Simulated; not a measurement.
Exchange energies: the exact (Fock) value of the Kohn-Sham orbitals and density-functional approximations, as 100 (|E| - |E exact|)/|E exact|, negative where the magnitude is too small. Species: Kr [Kr]; Cm+ [Rn] 5f7 7s2; Rb [Kr] 5s1. Calculated with a radial shooting solver on a logarithmic mesh with Libxc functionals: non-relativistic Kohn-Sham, exchange-only PBE, spin-polarised, spherical densities, point nucleus. Every spin shell is full or empty, so the densities are truly spherical. Functionals are evaluated on that one density, not self-consistently.

exact (hartree): Kr -93.7084; Cm+ -462.135; Rb -97.7680
LDA: Kr -5.51; Cm+ -3.50; Rb -5.47
PBE: Kr -0.40; Cm+ -0.33; Rb -0.41
revPBE: Kr -0.21; Cm+ -0.26; Rb -0.23
PW91: Kr +0.04; Cm+ +0.04; Rb +0.02
PW86: Kr +0.05; Cm+ -0.45; Rb +0.02
WC: Kr -0.95; Cm+ -0.57; Rb -0.95
AM05: Kr -5.07; Cm+ -3.34; Rb -5.04
SOGGA: Kr -2.52; Cm+ -1.67; Rb -2.52
B86b: Kr +0.08; Cm+ -0.01; Rb +0.06
G96: Kr +0.34; Cm+ +0.47; Rb +0.33
revTPSS: Kr -0.79; Cm+ -0.89; Rb -0.82
SCAN: Kr +0.27; Cm+ +0.01; Rb +0.25
r2SCAN: Kr 0.00; Cm+ -0.23; Rb -0.02

Run times: 3 timed runs behind this took 0.26 to 0.48 s of wall time each, on one thread (processor not recorded).
